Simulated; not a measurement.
Program: an electronic-structure code. Geometries: PBE0-D4/def2-TZVP. ΔE: electronic, gas phase. CBS: MP2 limit from def2 TZ/QZ plus the TZ coupled-cluster correction, frozen cores. This one scheme is used for every species. DFT in def2-TZVPP. Elements past krypton have def2 core potentials. For Sn outer-core shells are correlated without core-valence functions, which leaves a few kJ/mol of doubt a bond. Each species was taken in one conformer, which may not be the lowest.

Consider the hydrogenolysis of the Sn–O bond: `[CH3][Sn]([OH])([OH])[OH]` + H₂ → `[CH3][SnH]([OH])[OH]` + H₂O.

`[CH3][Sn]([OH])([OH])[OH]`:

```xyz
11

C     1.325   -1.247   -0.253
Sn   -0.196    0.184    0.038
O    -0.478    1.310   -1.541
O     0.193    1.407    1.519
O    -1.930   -0.633    0.444
H     2.280   -0.816    0.047
H     1.107   -2.123    0.355
H     1.358   -1.524   -1.305
H    -0.481    2.245   -1.317
H    -0.547    1.478    2.127
H    -2.630   -0.282   -0.114
```

H₂:

Cartesian coordinates in Å:
```
H 0.135 0.215 -0.274
H -0.135 -0.215 0.274
```

`[CH3][SnH]([OH])[OH]`:

Z-matrix (Å, degrees):
```
C
Sn 1 2.120
H 1 1.090 2 110.0
H 1 1.090 2 108.6 3 -119.3
H 1 1.090 2 110.0 3 120.7
O 2 1.968 1 111.9 3 -168.9
O 2 1.967 1 103.5 3 76.5
H 2 1.704 1 120.0 3 -48.1
H 6 0.960 2 113.1 1 -57.3
H 7 0.960 2 113.6 1 -179.6
```

H₂O:

Z-matrix (Å, degrees):
```
O
H 1 0.960
H 1 0.960 2 105.1
```

CCSD(T)/CBS gives +4.6 kcal/mol.

(1) Another level gave +3.2 kcal/mol. Which?
A. BLYP-D4/def2-TZVPP
B. PBE0/def2-TZVPP
C. CAM-B3LYP/def2-TZVPP
D. r2SCANh-D4/def2-TZVPP

Largest T1 diagnostic among the species: 0.013.

## Answers

(1) C. CAM-B3LYP 3.2, BLYP-D4 6.1, r2SCANh-D4 4.6, PBE0 2.0 kcal/mol.

The D4 term adds +1.2 kcal/mol with B3LYP and +0.7 kcal/mol with PBE0; it sums over pairs of atoms, weighted by their polarisabilities, and B3LYP, whose exchange is more repulsive, gets the larger term. At CCSD(T), def2-SVP lies −2.3 kcal/mol from the extrapolated value and def2-TZVPP −0.8 kcal/mol.

B3LYP here is the variant with VWN-RPA as its local correlation; programs differ in this.

CCSD(T)/CBS has its own doubt, a few kJ/mol and more with outer-core shells, so smaller differences from it don't rank the levels.

Wall times of runs on species here (2 to 11 atoms): BLYP-D4/def2-TZVPP single point (4 runs), 0.1 to 9 s each; PBE0-D4/def2-TZVPP single point (4 runs), 0.05 to 12 s each; r2SCANh-D4/def2-TZVPP single point (4 runs), 0.2 to 14 s each; PBE0-D4/def2-TZVP relaxation (4 runs), 0.15 s to 1.7 min each; PBE0-D4/def2-TZVP vibrational analysis (4 runs), 0.15 s to 6.7 min each; CCSD(T)/def2-TZVPP single point (4 runs), 0.1 s to 8.4 min each. They ran on 2 to 4 threads of Intel Xeon at 2.5 GHz (where recorded). Some hosts were shared with other jobs. The program was a development build.
